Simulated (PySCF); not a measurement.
# Gas-phase XPS of [(Me)3Ti]2O, computed

Compound: [(Me)3Ti]2O, C₆H₁₈OTi₂ (singlet state).
Structure used (PBE0-D3(BJ)/def2-SVP), in Å, numbered top down from 1:
```xyz
27
C6H18OTi2 angstrom
Ti    -0.167    1.465   -0.858
C     -2.022    1.352   -1.742
C      0.206    3.445   -0.442
C      1.242    0.784   -2.197
O     -0.143    0.472    0.627
Ti     0.079   -1.204    1.201
C     -0.951   -1.546    2.949
C      2.072   -1.565    1.571
C     -0.564   -2.546   -0.222
H     -2.341    0.302   -1.847
H     -2.757    1.891   -1.119
H     -1.983    1.820   -2.741
H      1.218    3.564   -0.018
H      0.137    4.022   -1.381
H     -0.533    3.835    0.279
H      0.747    0.564   -3.159
H      1.981    1.591   -2.354
H      1.772   -0.119   -1.853
H     -2.019   -1.294    2.832
H     -0.856   -2.615    3.209
H     -0.524   -0.936    3.763
H      2.197   -2.603    1.926
H      2.444   -0.871    2.344
H      2.663   -1.425    0.650
H     -1.540   -2.950    0.103
H      0.164   -3.375   -0.275
H     -0.675   -2.102   -1.225
```

Level of theory: delta-SCF UKS SCAN, pcX-2 on the ionised atom (unc-x2c-TZVPall on a metal), pcseg-1 elsewhere, spin-free X2C in PySCF 2.14.0. These are vertical core ionisation energies against the vacuum level, from separate self-consistent calculations with and without the core hole.

Question: Give the core binding energies atom by atom.

Answer: 
```tsv
atom(s)	environment	level	binding energy (eV)	2p1/2 (eV)	count
O5	oxygen bonded to 2 Ti	O 1s	536.53	–	1
Ti1/Ti6	titanium bonded to 3 C and O	Ti 2p3/2	461.77	467.49	2
C2 (×6)	carbon bonded to Ti and 3 H	C 1s	289.13	–	6
```

Question: Give the binding energy of O 1s of O5 in hartree and in kJ/mol.

Answer: 536.53 eV = 19.7171 Eh = 51767 kJ/mol.

Question: Which photon energy gives electrons from O 1s of O5 a kinetic energy of 150 eV, and what is their de Broglie wavelength?

Answer: hν = 536.53 + 150 = 686.53 eV, recoil neglected; λ = 12.264 Å/√(E/eV) = 1.00 Å.

Topologically equivalent atoms share the value of their first member; where this conformer doesn't relate them by symmetry, their own values could differ. The 2p values add to the ΔSCF energy of one spin-free hole a correction within the shell (spin–orbit coupling, ligand field). 2p1/2 minus 2p3/2 (ligand field included): Ti 5.72 eV. Satellites of the metal's 2p lines aren't described. Isolated species at its PBE0-D3(BJ)/def2-SVP geometry, gas phase. Metal 2p energies of this one-determinant scheme are less reliable than its 1s energies.

Run time: the PySCF run behind this (27 atoms in its input) took 1.7 min (wall time) on 2 threads of Intel Xeon Platinum 8259CL, with a peak memory of 1.6 GiB. The host was shared, so the time is rough.
